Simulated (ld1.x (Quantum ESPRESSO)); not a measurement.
## Rh: PAW pseudisation with BP86, scalar-relativistic reference atom.

| Property | Result |
| --- | --- |
| Element | Rh (Z = 45) |
| Generator | ld1.x (Quantum ESPRESSO) 7.5 |
| Type | PAW |
| Functional | BP86 |
| Relativity | scalar-relativistic |
| Frozen core | [Ar] 3d10 |
| Valence charge | 17 |
| Reference configuration | 4s2 4p6 4d7 5s0 5p0 (charge +2) |
| Partial waves | 4s (bound): rcut 1.65, rcutus 1.90 bohr; 5s (bound, empty): rcut 1.65, rcutus 1.90 bohr; 4p (bound): rcut 1.85, rcutus 2.05 bohr; 5p (bound, empty): rcut 1.85, rcutus 2.05 bohr; 4d (bound): rcut 0.90, rcutus 1.25 bohr; 4d channel at -1.4 Ry: rcut 0.90, rcutus 1.25 bohr |
| Local potential | all-electron potential smoothed inside 1.40 bohr (lloc = -2) |
| Core correction | Bessel-smoothed model core inside 1.15 bohr |
| Augmentation charge | BESSEL, radius 0.70 bohr |

What the tests gave:

| Quantity | Value |
| --- | --- |
| Cutoffs needed | 70 Ry and 120 Ry (the cutoffs (Ry, on a coarse ladder) from which the occupation-weighted sum of valence levels, in a spherical-Bessel basis at the reference potential, stays within 10 and 1 mRy of its value at 400 Ry) |
| Ghost test | no extra level below or beside the all-electron valence levels (s, p, d, f tested) (spherical-Bessel basis up to 400 Ry, 20 bohr box) |
| Configuration tests | test run stopped at test 4 of 7 (negative rho) |
| Lowest eigenvalue of the overlap operator | 0.11 (s channel) |

Generation and tests took about 1.7 s on one core of a shared server CPU.
